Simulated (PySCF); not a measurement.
The PySCF input:
```python
from pyscf import gto, scf, dft

mol = gto.Mole()
mol.atom = '''
    Si   -0.00000000   -0.00000000   -0.54024550
    O     0.00000000    0.00000000    0.94542963
'''
mol.basis = 'cc-pvtz'
mol.charge = 1
mol.spin = 1
mol.verbose = 4
mol.build()

mf = dft.UKS(mol)
mf.xc = 'r2scan'
mf.kernel()
mf.analyze()
```

Problem. What does this run give for the <S^2>, number of basis functions?

Solution. 
```json
{
  "<S^2>": "0.760",
  "number_of_basis_functions": "64"
}
```

These values belong to the state on which the SCF converged, which isn't shown to be the lowest.
